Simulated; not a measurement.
Which method gave which barrier?

Saddle point of C$_{3}$H$_{7}$B, singlet (CH₅B ([BH2][CH3]) + C₂H₂ (C#C) → C₃H₇B ([BH2][CH][CH][CH3]); bonds formed: B1–C5, C2–C6; bonds broken: B1–C2), PBE0-D4/def2-TZVP structure:

B1  (-0.040, -0.354, -0.841)
C2  (0.339, -0.746, 0.864)
H3  (1.018, -0.549, -1.382)
H4  (-0.971, -1.084, -1.063)
C5  (-0.474, 1.200, -0.944)
C6  (-0.244, 1.079, 0.287)
H7  (-0.471, -0.783, 1.591)
H8  (1.236, -0.323, 1.317)
H9  (0.570, -1.772, 0.582)
H10  (-0.783, 1.891, -1.704)
H11  (-0.180, 1.441, 1.294)
(Å)

Program: an electronic-structure code. Basis: def2-TZVPP, with def2-QZVPP for the basis limit. Cores are frozen in the correlated methods. Extrapolation: Hartree–Fock as exp(−7.88 √X), correlation as X^−2.97. Four methods, as single points on the PBE0-D4 structures, gave these electronic barriers from the start structure: 2.23, 9.41, 16.17, 26.71 kcal/mol.

**Question.** The methods were, in alphabetical order, HF, MP2, PBE0-D4, SPW92. Which gave which? (A judgement: the text doesn't fix the answer.)

**Answer.** Computed: SPW92 2.23; PBE0-D4 9.41; MP2 16.17; HF 26.71 kcal/mol. For comparison, CCSD(T) at an estimated basis limit (MP2 extrapolated from triple and quadruple zeta, plus CCSD(T) − MP2 in triple zeta) gives 16.36 kcal/mol.

No T1 diagnostic of these runs exceeds 0.015.

Labels in which every atom is bracketed show which atoms are joined, not bond orders.

For scale, one of the runs: CCSD(T)/def2-TZVPP, 222 basis functions, launched by `dft run in.yaml --threads 4 --pin off --events-out ev --progress --plain --max-ram 9574MiB`. The run took 59 s on 4 CPU threads of an AMD EPYC 7R43 (shared host), with 3.7 GiB of host memory at its peak.
